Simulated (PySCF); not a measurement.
Trends in electronic spectra. Method used: TDDFT B3LYP/def2-SVPD, vertical, gas phase, core orbitals frozen in the response (PySCF). Geometries: PBE0-D3(BJ)/def2-SVP; one conformer of each isolated species. Triplets are in the Tamm–Dancoff approximation. Atoms past krypton carry core potentials; spin–orbit coupling is left out.

Problem. Rank by computed lowest singlet excitation energy, lowest first.
A. `C=CC1=C[C@@H]1OC(C)=O`
B. `[CH3][Mg][CH3]`
C. `C[SiH2][Si@@H](N)O[SiH3]`
D. `C[CH2][Sn]([CH3])([CH3])[CH3]`
E. `OC1=CC(Cl)=CC=C1`
F. `C#CC#C/C=C\C#CC`
G. `[H]/N=C(\C#C)C#N`
H. `[O+]#[C-]->[Co]([Cl])(<-[C-]#[O+])(<-[C-]#[O+])<-[C-]#[O+]`

Solution. H (2.58 eV), F (3.76 eV), G (4.23 eV), E (4.95 eV), B (5.07 eV), A (5.23 eV), C (5.96 eV), D (6.16 eV).

```tsv
SMILES	S1 (eV)	gap (eV)	T1 (eV)	f (S1)	α (au)	first f ≥ 0.01 (nm)	S1 mainly
[O+]#[C-]->[Co]([Cl])(<-[C-]#[O+])(<-[C-]#[O+])<-[C-]#[O+]	2.58	4.51	1.82	0.000	101.9	288	H→L (89%)
C#CC#C/C=C\C#CC	3.76	4.08	2.37	0.000	130.5	321	H-1→L (97%)
[H]/N=C(\C#C)C#N	4.23	5.63	3.41	0.002	58.7	236	H→L (98%)
Oc1cccc(Cl)c1	4.95	5.74	3.95	0.036	88.7	251	H→L (75%)
[CH3][Mg][CH3]	5.07	5.64	4.22	0.004	57.4	241	H→L+1/L+2 (≥94%)
C=CC1=C[C@@H]1OC(C)=O	5.23	5.42	–	0.123	91.0	237	H→L (55%)
C[SiH2][Si@@H](N)O[SiH3]	5.96	6.83	5.49	0.029	106.7	208	H→L (98%)
C[CH2][Sn]([CH3])([CH3])[CH3]	6.16	6.94	5.95	0.034	105.5	201	H→L (98%)
```

H and L stand for HOMO and LUMO; a dash means that no computed state gives the value. A slash joins orbitals within 0.01 eV of each other, whose weights are summed (≥ marks a lower bound).

- `[O+]#[C-]->[Co]([Cl])(<-[C-]#[O+])(<-[C-]#[O+])<-[C-]#[O+]`: for S1 the Löwdin share of cobalt is 35% in HOMO and 52% in LUMO.
- `C#CC#C/C=C\C#CC`: Löwdin shares by element: HOMO carbon 53% or more (atoms not listed hold the other 47%); LUMO carbon 57% or more (atoms not listed hold the other 43%).
- `[H]/N=C(\C#C)C#N`: Löwdin shares by element: HOMO (one of a set within 0.03 eV) carbon 48% or more, nitrogen 41% or more; LUMO nitrogen 43%, carbon 36% or more (atoms not listed hold the other 21%).
- `Oc1cccc(Cl)c1`: Löwdin shares by element: HOMO carbon 51% or more, oxygen 16% (atoms not listed hold the other 33%); LUMO carbon 72% or more (atoms not listed hold the other 28%).
- `[CH3][Mg][CH3]`: Löwdin shares by element: HOMO carbon 60%, magnesium 15%, hydrogen 4% or more (atoms not listed hold the other 20%); LUMO magnesium 66%, carbon 22%.
- `C=CC1=C[C@@H]1OC(C)=O`: Löwdin shares by element: HOMO carbon 74% or more (atoms not listed hold the other 26%); LUMO carbon 84% or more (atoms not listed hold the other 16%).
- `C[SiH2][Si@@H](N)O[SiH3]`: Löwdin shares by element: HOMO silicon 43% or more, oxygen 16%, nitrogen 15% (atoms not listed hold the other 26%); LUMO silicon 42%, carbon 10% (atoms not listed hold the other 49%).
- `C[CH2][Sn]([CH3])([CH3])[CH3]`: Löwdin shares by element: HOMO carbon 51% or more, tin 18% (atoms not listed hold the other 31%); LUMO tin 31%, carbon 19% or more (atoms not listed hold the other 50%).

Timing: 8 timed runs behind this (TDDFT B3LYP/def2-SVPD; inputs of 8 to 20 atoms) needed 5.4 s to 5.3 min of wall time each (median 2.2 min), on one thread of AMD EPYC or Intel Xeon 6975P-C (where recorded). Some hosts were shared with other jobs, which can slow a run.
